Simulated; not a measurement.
An input meant for (NaH)4 cube (Na₄H₄) (charge 0, singlet; atoms displaced at random, 0.15 Å in each coordinate).

```yaml
crystal:
  periodic: [false, false, false]
  atoms:
    - {symbol: Na, position_ang: [-1.454718, 2.285261, 3.013858]}
    - {symbol: H, position_ang: [2.461128, -1.644652, 3.278011]}
    - {symbol: Na, position_ang: [-0.298264, -3.647179, 0.757616]}
    - {symbol: H, position_ang: [-3.948728, -1.192444, 0.281236]}
    - {symbol: Na, position_ang: [-1.875126, 1.406280, -3.339113]}
    - {symbol: H, position_ang: [0.575818, 4.126285, -0.342843]}
    - {symbol: Na, position_ang: [3.940839, 0.387239, -0.448582]}
    - {symbol: H, position_ang: [1.286275, -1.775947, -3.973199]}
basis:
  gaussian: {orbitals: def2-mTZVP}
hamiltonian: {xc: {name: B97M-V}}
scf: {omitted_lower_state_checks: [starts]}
output: {forces: true}
```

```sh
$ dft run in.yaml --threads 4 --pin off --events-out ev --progress --plain --max-ram 3916MiB
```

Shortened log:

```
Functional definition: B97M-V
788 factors; integrals over basis functions are off by at most 1.5e-4 eV
mean field evaluation 1: about -17706.1770 eV, gradient 3.0e1 eV
mean field evaluation 2: about -17672.8818 eV, gradient 2.3e1 eV
mean field evaluation 4: about -17709.5080 eV, gradient 2.1e1 eV
mean field evaluation 8: about -17713.9242 eV, gradient 8.8e0 eV
mean field evaluation 16: about -17714.9313 eV, gradient 2.2e-2 eV
mean field -17714.93134065 eV, -651.0117191571 hartree, gradient 2.3e-5 eV, S^2 0.000000; 0 other end points of the search recorded, 0 dependent functions left out
reference -17714.93149249 eV, -651.0117247370 hartree; 24, 24 occupied and 44, 44 virtual orbitals, 788 factors
Total energy: -17714.93149249 eV, -651.0117247370 hartree
Atom 0 at    -1.454718     2.285261     3.013858 Å, force     0.172660    -0.045294    -0.441044 eV/Å
Atom 1 at     2.461128    -1.644652     3.278011 Å, force    -0.208718     0.010611    -0.528739 eV/Å
Atom 2 at    -0.298264    -3.647179     0.757616 Å, force    -0.006430     0.467059     0.088763 eV/Å
Atom 3 at    -3.948728    -1.192444     0.281236 Å, force     0.455525     0.049441     0.005355 eV/Å
Atom 4 at    -1.875126     1.406280    -3.339113 Å, force     0.297741    -0.251719     0.280504 eV/Å
Atom 5 at     0.575818     4.126285    -0.342843 Å, force    -0.200231    -0.407253     0.167075 eV/Å
Atom 6 at     3.940839     0.387239    -0.448582 Å, force    -0.383194    -0.125992     0.112352 eV/Å
Atom 7 at     1.286275    -1.775947    -3.973199 Å, force    -0.127354     0.303148     0.315733 eV/Å
Dipole moment:    -0.037542     0.415506     0.258529 e Å
Checks for a lower state left out: starts
```

In this input the geometry is stretched to more than twice its size. The run converged. The result belongs to that input, not to the species as meant.

The run behind this (8 atoms in its input) took 7 s of wall time on 4 threads of Arm Neoverse V1. The host was shared, so the time is rough. The program was a development build.
